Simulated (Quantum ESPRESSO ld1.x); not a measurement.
The neptunium ion Np38+, configuration [Kr] 4d10 4f9.

All-electron calculation, Dirac Kohn-Sham, LDA (Slater exchange, Perdew-Zunger correlation), spin-unpolarised, spherical densities, point nucleus; open shells are shared between the two j in proportion to 2j + 1. Program: ld1.x of Quantum ESPRESSO 7.5.

Energy parts (eV):
total: -763890
kinetic: 947116
electron-nucleus: -1902216
Hartree: 202554
exchange-correlation: -11343

Orbitals (lengths in bohr, moments of r in powers of bohr; r(max) is where P^2 peaks; r(90%) holds 90 % of the orbital's charge):
orbital     occ.  eigenvalue (eV)      <r^2>  r(90%)  r(max)
1s1/2          2          -120267  0.0002536  0.0249  0.0079
2s1/2          2         -23689.8   0.003730  0.0880   0.048
2p1/2          2         -22903.6   0.002564  0.0762   0.035
2p3/2          4         -18862.5   0.003727  0.0899   0.043
3s1/2          2         -7019.96    0.02402   0.213   0.135
3p1/2          2         -6664.61    0.02154   0.205   0.124
3p3/2          4         -5724.47    0.02754   0.230   0.142
3d3/2          4         -5167.19    0.02060   0.206   0.109
3d5/2          6         -4977.10    0.02219   0.213   0.114
4s1/2          2         -2734.15     0.1058   0.437   0.295
4p1/2          2         -2573.61     0.1045   0.438   0.290
4p3/2          4         -2306.94     0.1275   0.482   0.322
4d3/2          4         -2053.74     0.1227   0.480   0.310
4d5/2          6         -2002.57     0.1293   0.492   0.317
4f5/2    3.85714         -1677.94     0.1119   0.473   0.264
4f7/2    5.14286         -1663.32     0.1147   0.478   0.266

The highest occupied level is 4f7/2 at -1663.3 eV. The density falls to 0.001 e/bohr^3 at r = 1.01 bohr. Summed over all electrons, <r^2> = 3.664 bohr^2, which gives a Langevin (diamagnetic) susceptibility term of -2.9 x 10^-6 cm^3/mol. For comparison, the ionisation energy in NIST's Atomic Spectra Database is 1670 eV (theoretical). In exact Kohn-Sham theory the highest level is minus the ionisation energy; the functional's error, spin-orbit coupling or QED terms that a run lacks, the filling of open shells and the uncertainty of a tabulated value can all part the two.

Beside tabulated values, note that spin-unpolarised runs miss the spin-polarisation part of the exchange energy of open shells.

Time and hardware: the calculation behind this took 1.2 s of wall time on one thread (processor not recorded).
